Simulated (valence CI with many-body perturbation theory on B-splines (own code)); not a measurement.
# Bk23+: calculated level list

Method: relativistic CI+MBPT: six valence electrons over a frozen Dirac-Fock core [Xe] 4f14, a basis of 7 s, 7 p, 8 d, 6 f, 4 g, 1 h functions for each j, with the one-electron correlation potential Σ1 (screened to all orders), the two-electron term Σ2, the three-electron term Σ3, Breit, model QED; selected single and double excitations, second order for the rest, scaled by the run's own slope (own B-spline code, finite nucleus).

No measured levels were compared; by estimate terms of the open shell hold to 2 to 4 % of their energy, and close levels can change places. Not all symmetries were solved, so the list stops early. Among the levels kept, up to 560 cm⁻¹ of a level comes from second order outside the variational space, and about a tenth of that is noise between levels of different J, which matters for small intervals. Only levels of the ground parity were solved; by the run's estimate the other parity begins above the list, which can be wrong where configurations are misplaced.

Levels 1 to 6 of 6, with energies above the lowest level, (5d3/2^4 5d5/2^2) J=4. "Leading %" is the weight of the configuration and term that name the level; weights of strongly mixed levels are sums over their largest components and can fall short. In the jj column 3d3/2^4 stands for four electrons in 3d with j = 3/2.

| No. | Configuration | Term | J | E (cm⁻¹) | Leading % | g | Second component | Leading jj |
| --- | --- | --- | --- | --- | --- | --- | --- | --- |
| 1 | 5d⁶ | ³F | 4 | 0.0 | 40 | 1.257 | 32 % 5d⁶ ⁵D | 5d3/2^4 5d5/2^2 (96 %) |
| 2 | 5d⁶ | ³P | 2 | 13579 | 39 | 1.275 | 21 % 5d⁶ ³D | 5d3/2^4 5d5/2^2 (96 %) |
| 3 | 5d⁶ | ³P | 0 | 46509 | 53 |  | 29 % 5d⁶ ¹S | 5d3/2^4 5d5/2^2 (91 %) |
| 4 | 5d⁶ | ⁵D | 3 | 100810 | 64 | 1.363 | 22 % 5d⁶ ³F | 5d3/2^3 5d5/2^3 (96 %) |
| 5 | 5d⁶ | ⁵D | 4 | 105140 | 44 | 1.180 | 22 % 5d⁶ ³H | 5d3/2^3 5d5/2^3 (96 %) |
| 6 | 5d⁶ | ⁵D | 1 | 109910 | 48 | 1.288 | 30 % 5d⁶ ³P | 5d3/2^3 5d5/2^3 (96 %) |

The ionisation energy to 5d⁵ ⁴P5/2 of the next ion comes out as 622.25 eV (NIST: 621 ± 4 eV (theoretical)). All 6 levels together are meant to be complete up to 121310 cm⁻¹.

Time and hardware: the calculation behind this took 37 min of wall time on one thread of Intel Xeon at 2.3 GHz. The host was shared, so the time is rough.
